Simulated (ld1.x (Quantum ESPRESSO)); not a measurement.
Values are calculated unless marked as measured or tabulated.
## Hardness and transferability of assorted potentials

Generated with ld1.x 7.5 (TM, RRKJ, ultrasoft, PAW), atompaw 4.2 or ONCVPSP 4.0.1. The cutoff is in Ry: for ld1.x and atompaw files where the sum of valence levels is converged to 10 mRy in a Bessel basis, for ONCV files where the hardest occupied wave has 1 mHa per electron of residual kinetic energy. The error is the largest all-electron minus pseudo excitation energy over each file’s own test configurations (ionisations up to +4, promotions, holes and added fractions of an electron), all of which were solved. The labels leave out finer settings (local radius, basis sizes, second energies), which also bear on the numbers. Spin-polarised tests are not counted. The rows are a selection from randomly drawn settings: files with unsolved tests, undetermined cutoffs or missed reference levels are left out.

```csv
element,potential,cutoff (Ry),largest error (meV),bound ghosts
V,"PAW, PBEsol, scalar-relativistic, rc 1.65/1.65/1.50 (spd), local smoothed, core correction yes, reference 3s2 3p6 3d3 4s2 4p0",45,+2.0,none
V,"RRKJ, LDA (PZ), scalar-relativistic, rc 1.20/1.40/2.20 (spd), local p, core correction no, reference 3s2 3p6 3d3 4s0 4p0",90,+461,none
V,"TM, PBE, scalar-relativistic, rc 1.50/1.10/2.15 (spd), local smoothed, core correction yes, reference 3s2 3p6 3d3 4s0 4p0",80,+357,none
Ni,"RRKJ, BP86, scalar-relativistic, rc 2.00/2.50/0.80 (spd), local s, core correction yes, reference 3d8 4s2 4p0",260,-461,none
Ge,"PAW, LDA (PZ), scalar-relativistic, rc 1.25/1.20/1.35 (spd), local smoothed, core correction yes, reference 3s2 3p6 3d10 4s1 4p3",100,-84,none
Np,"TM semilocal, Wu–Cohen, scalar-relativistic, rc 3.10/1.80/3.36/1.80 (spdf), local f, core correction no, reference 5f4 6p6 6d1 7s2 7p0",90,-87,none
```

(1) Fill in the row for Au: TM, PBEsol, scalar-relativistic, rc 1.80/1.25/2.05 (spd), local s, core correction yes, reference 5p6 5d10 6s1 6p0.

Answers

(1) cutoff 120 Ry, largest error -546 meV, bound ghosts: none.

Run times: 7 timed runs behind this took 1.4 to 3.1 s of wall time each (median 1.8 s), on one thread (processor not recorded).
